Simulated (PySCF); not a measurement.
PySCF was given this input:
```python
from pyscf import gto, scf, dft, tdscf

mol = gto.M(
    atom='''
Ge   -0.01131636    0.51427717    0.20206591
C    -1.93186059    0.07176919    0.19065899
Cl    1.06026641   -1.13724461   -0.53396757
H     0.32236233    1.69681593   -0.67864694
H     0.51319086    0.81014704    1.58869769
H    -2.11988347   -0.79928253    0.81420722
H    -2.52941307    0.89785979    0.56400272
H    -2.25749835   -0.15986647   -0.82087503
''',
    basis='6-31g',
    verbose=4,
)

mf = dft.RKS(mol)
mf.xc = 'lc_wpbe'
mf.kernel()
td = mf.TDDFT()
td.nstates = 5
td.kernel()
td.analyze()
```

Task: What does this run give for the number of basis functions, HOMO-LUMO gap, excitation energies found, nuclear repulsion energy, dipole moment, lowest excitation energy found?

Result: 
The number of basis functions is 59 and the HOMO-LUMO gap is 13.53 eV. The excitation energies found comes out as 7.76, 7.77, 9.47, 9.49, 9.74 eV, the nuclear repulsion energy comes out as 273.4857 Eh and the dipole moment comes out as 3.18 D. The lowest excitation energy found is 7.76 eV.
